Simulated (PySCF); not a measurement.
**A series of derivatives of Cn1cccc1**

Parent skeleton `[CH3:1][n:2]1[cH:3][cH:4][cH:5][cH:6]1`; one hydrogen on atom 4 is replaced by X. Hydrogens on one atom are averaged.

PySCF calculation with structure optimised with GFN2-xTB and PBE0/pcSseg-1 with gauge-including orbitals; isolated molecule, one averaged value for each set of equivalent atoms, relativity neglected, one conformer.

δ = σ(ref) − σ, references computed at the same level: 13C (σ = 186.93 ppm), 1H (σ = 31.72 ppm) against TMS; 15N (σ = 267.73 ppm) vs NH3.

Parent (X = H): C1 36.8, N2 173.0, C3 123.8, C4 114.5, C5 114.5, C6 123.8, H(C1) 3.75, H(C3) 6.54, H(C5) 6.35 ppm. Effects are Δδ = δ(X) − δ(H), positive for deshielding.

Q: Give Δδ (ppm) for X = NHCH3, nPr, CH2NH2, SOCH3, CH2CF3, CF3, OH.

A: 
```
     X                SMILES    C1     N2     C3     C4     C5    C6  H(C1)  H(C3)  H(C5)
 NHCH3          CNc1ccn(C)c1  +0.4  -12.8  -20.7  +31.0  -12.6  -0.3  -0.11  -0.63  -0.69
   nPr         CCCc1ccn(C)c1  +0.0   -3.7   -0.2  +16.0   -1.3  +1.6  -0.05  -0.15  -0.19
CH2NH2          Cn1ccc(CN)c1  +0.1   -0.7   -3.1  +23.3   -1.3  +0.6  -0.05  -0.10  -0.16
 SOCH3  Cn1ccc([S@@](C)=O)c1  +0.3   +2.9   +0.4  +27.4   -4.4  +1.8  +0.05  +0.40  -0.32
CH2CF3   Cn1ccc(CC(F)(F)F)c1  +0.2   +1.9   +1.5   +4.8   +2.3  +1.0  +0.00  +0.06  +0.02
   CF3    Cn1ccc(C(F)(F)F)c1  +0.3   +2.0   +0.8   +9.2   -0.6  +2.1  +0.01  +0.41  +0.30
    OH           Cn1ccc(O)c1  +0.3  -16.4  -19.0  +39.1  -11.9  -1.5  -0.16  -0.54  -0.41
```

Q: Which position responds most, and to which substituents?

A: C4: from +4.8 ppm with CH2CF3 to +39.1 ppm with OH.

Experimental scales use liquid or dissolved standards, which lie at an offset from isolated NH3 (liquid NH3: subtract about 20 ppm). Unscaled 15N shifts of sp2 nitrogen come out 20 to 40 ppm too high even then.

Time and hardware: 8 timed runs behind this (PBE0/pcSseg-1 NMR shielding; inputs of 13 to 22 atoms) took 12 to 73 s of wall time each (median 45 s), on one thread of various Arm Neoverse and Intel Xeon processors (where recorded). Some hosts were shared with other jobs, which can slow a run.
